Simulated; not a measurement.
The numbers below are computed, except where a source is named.
Species: Am14+. Configuration: [Hg] 6p1. Code: a radial shooting solver on a logarithmic mesh with Libxc functionals. Model: Dirac Kohn-Sham, exchange-only PBE, spin-unpolarised, spherical densities, finite nucleus; open shells fill j = l - 1/2 first; Fermi nuclear charge, rms radius 5.9048 fm.

Normalised radial functions P(r) = r R(r) (large component), r in bohr:

```
   r/bohr * 5p1/2, o 6s1/2, + 6p3/2 (the largest magnitude, 1.49, reaches the edge; | marks zero, & curves that meet)
 0.001905                             +*o
 0.002541                             +* o
 0.003389                             + *o
 0.004485                             + *o
 0.005981                             |+ &
 0.007978                             |+ o*
  0.01056                             | &   *
  0.01408                             o  +   *
  0.01878                           o |  +    *
  0.02484                          o  |   +   *
  0.03314                        o    |   + *
   0.0442                         o   | *+
  0.05848                         *   &
  0.07799                   *      +  |   o
    0.104                  *    +     |     o
   0.1376                         +*  |  o
   0.1836                        o    | +       *
   0.2429                    o        |       +       *
    0.324                           o |    +*
   0.4321              *         +    |         o
   0.5717  *              +           |          o
   0.7625      *                  &   |
    1.017          o       *          |           +
    1.346          o               *  |                  +
    1.795                    o        *            +
    2.394                           o *   +
    3.167                             &+
    4.224                             &
```

5p1/2: eigenvalue -527.25 eV, 3 radial nodes at r = 0.0497, 0.148, 0.354 bohr, <r> = 0.641 bohr, 90 % of the charge inside 0.908 bohr. 6s1/2: eigenvalue -260.04 eV, 5 radial nodes at r = 0.0145, 0.0602, 0.155, 0.338, 0.717 bohr, <r> = 1.19 bohr, 90 % of the charge inside 1.66 bohr. 6p3/2 (empty): eigenvalue -213.76 eV, 4 radial nodes at r = 0.0598, 0.167, 0.379, 0.825 bohr, <r> = 1.38 bohr, 90 % of the charge inside 1.91 bohr.

Timing: the run behind this took 0.18 s (wall time) on one thread (processor not recorded).
